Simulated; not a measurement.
The same atomization along the group Mg, Zn, Cd.

Program: an electronic-structure code. Geometries: PBE0-D4/def2-TZVP. ΔE: electronic, gas phase. CBS: MP2 limit from def2 TZ/QZ plus the TZ coupled-cluster correction, frozen cores. This one scheme is used for every species, atoms too. Functionals use def2-TZVPP. Open shells (•) are unrestricted, without spin–orbit coupling. Spin–orbit coupling would lower the free atoms: a little for O. def2 core potentials past Kr. For Cd, Mg outer-core shells are correlated without core-valence functions, so the limit isn't a true one: a few kJ/mol of doubt a bond, and 10 to 20 or more in all where bonds break to atoms. Scalar relativity is left out up to krypton. Each species was taken in one conformer, which may not be the lowest.

```json
{"reaction": "`[NH2][Mg][OH]` → 3 H• + Mg (atom) + N• + O•", "revPBE-D4 (eV)": "19.15", "B97M-V (eV)": "19.25", "HF/CBS(def2) (eV)": "12.69", "PBE-D4 (eV)": "19.74"}
{"reaction": "`[NH2][Zn][OH]` → 3 H• + Zn (atom) + N• + O•", "revPBE-D4 (eV)": "17.97", "B97M-V (eV)": "17.98", "HF/CBS(def2) (eV)": "11.40", "PBE-D4 (eV)": "18.63"}
{"reaction": "`[NH2][Cd][OH]` → 3 H• + Cd (atom) + N• + O•", "revPBE-D4 (eV)": "16.83", "B97M-V (eV)": "16.77", "HF/CBS(def2) (eV)": "10.18", "PBE-D4 (eV)": "17.46"}
```

Problem. Give the CCSD(T)/CBS values in the same order. (An estimate is asked.)

Solution. The program gave: 19.71, 18.35, 17.09 eV.

Largest T1 diagnostic: 0.017, for Zn (atom).

For atomizations the MP2-based limit and the directly extrapolated one differ by several kJ/mol either way, and by 10 to 25 for some Ge, Se and Sn compounds, so smaller differences from it don't rank the levels.

Wall-clock times of runs on species here (6 atoms): revPBE-D4/def2-TZVPP single point (3 runs), 0.5 to 1.6 s each on 2 to 4 threads; PBE0-D4/def2-TZVPP single point (3 runs), 0.6 to 2.3 s each on 2 to 4 threads; CCSD(T)/def2-TZVPP single point (2 runs), 5 to 6 s each on 2 threads, plus one NVIDIA H100 GPU for one of the runs; PBE0-D4/def2-TZVP vibrational analysis (3 runs), 16 to 65 s each on 2 to 4 threads. The processor was AMD EPYC 7R13 (where recorded). Some hosts and some GPUs were shared, and the program was a development build.
